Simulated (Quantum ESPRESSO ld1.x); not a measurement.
Species: the fermium ion Fm75+. Configuration: [Ar] 3d7. Method: Dirac Kohn-Sham, PBEsol, spin-unpolarised, spherical densities, point nucleus; open shells are shared between the two j in proportion to 2j + 1; computed with ld1.x of Quantum ESPRESSO 7.5.

Radial electron density D(r) = 4 pi r^2 rho(r):

```
   r/bohr * D(r) (the largest magnitude, 187, reaches the edge; | marks zero)
 0.001321 |              *
 0.001478 |                *
  0.00164 |                  *
 0.001834 |                    *
 0.002035 |                      *
 0.002258 |                         *
 0.002526 |                           *
 0.002803 |                              *
 0.003135 |                                 *
 0.003478 |                                   *
 0.003891 |                                      *
 0.004317 |                                        *
 0.004829 |                                           *
 0.005358 |                                            *
 0.005993 |                                              *
  0.00665 |                                              *
 0.007438 |                                               *
 0.008253 |                                              *
 0.009158 |                                              *
  0.01024 |                                            *
  0.01137 |                                           *
  0.01271 |                                         *
  0.01411 |                                        *
  0.01578 |                                        *
  0.01751 |                                        *
  0.01958 |                                         *
  0.02173 |                                           *
   0.0243 |                                              *
  0.02697 |                                                 *
  0.02992 |                                                    *
  0.03347 |                                                      *
  0.03714 |                                                      *
  0.04154 |                                                     *
  0.04609 |                                                  *
  0.05155 |                                             *
   0.0572 |                                         *
  0.06398 |                                     *
  0.07099 |                                    *
  0.07941 |                                    *
  0.08811 |                                      *
  0.09855 |                                        *
   0.1094 |                                        *
   0.1213 |                                       *
   0.1357 |                                  *
   0.1506 |                           *
   0.1684 |                   *
   0.1869 |            *
   0.2091 |      *
    0.232 |   *
   0.2595 | *
   0.2879 |*
    0.322 *
   0.3573 *
   0.3996 *
   0.4435 *
```

D(r) has 3 maxima, at r = 0.00738, 0.0363, 0.107 bohr, and minima at 0.0163, 0.0733 bohr, inside which lie 2.14, 11.05 electrons.

Cost: the calculation behind this took 0.6 s on one thread (processor not recorded).
